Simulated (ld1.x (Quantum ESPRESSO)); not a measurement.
LDA (PZ) TM dataset for osmium, scalar-relativistic all-electron reference.

```
Element                 : Os (Z = 76)
Generator               : ld1.x (Quantum ESPRESSO) 7.5
Type                    : norm-conserving Troullier–Martins (Kleinman–Bylander form)
Functional              : LDA (PZ)
Relativity              : scalar-relativistic
Frozen core             : [Kr] 4d10
Valence charge          : 30
Reference configuration : 4f14 5s2 5p6 5d6 6s1.5 6p0.5
Partial waves           : 5s (bound): rc 1.35 bohr; 5p (bound): rc 1.15 bohr; 5d (bound): rc 2.05 bohr; 4f (bound): rc 1.00 bohr
Local potential         : all-electron potential smoothed inside 0.75 bohr (lloc = -1)
Core correction         : none
```

Occupied shells without a wave of their own: 6p, 6s. They enter only through the test configuration that unscreens the potential.

Question: Does this generation succeed?

Answer: No. ld1.x (Quantum ESPRESSO) 7.5 stopped with "run_pseudo: Errors in PS-KS equation": the pseudo-atom solver did not find the valence states with the expected number of nodes, which is the usual sign of a ghost state. Before that it printed "Warning: n=2, l=0 expected 1 nodes, found 2".

Cost: the run behind this lasted 1.2 s of wall time on one thread (processor not recorded).
